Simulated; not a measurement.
C$_{2}$H$_{7}$BSi, SMILES `C=CB[SiH3]`. The species carries charge 0 and has multiplicity 1.

Cartesian coordinates in Å:
```
C 1.914 -0.388 -1.192
C 0.774 -0.598 -0.518
B -0.014 0.582 0.069
Si -1.742 0.316 1.076
H 2.498 -1.195 -1.628
H 2.297 0.619 -1.330
H 0.437 -1.628 -0.412
H 0.447 1.677 -0.098
H -2.727 -0.405 0.215
H -2.385 1.571 1.551
H -1.501 -0.552 2.268
```

(1) What are the harmonic wavenumbers in cm⁻¹ at PBE0-D4/def2-TZVP (finite differences of forces, unscaled)? (An estimate is asked.)

(2) Is this a minimum?

## Answers

(1) The program gave: 74i, 70, 162, 338, 404, 539, 554, 681, 801, 881, 931, 932, 947, 1043, 1056, 1094, 1116, 1324, 1447, 1654, 2188, 2189, 2219, 2590, 3129, 3141, 3222.

(2) No: 1 imaginary mode, so it is a saddle point.

Wall times of runs on this molecule (11 atoms): PBE0-D4/def2-TZVP relaxation, 29 s; PBE0-D4/def2-TZVP vibrational analysis, 3.1 min. They ran on 2 threads of Arm Neoverse V1. The hosts were shared with other jobs. The program was a development build.
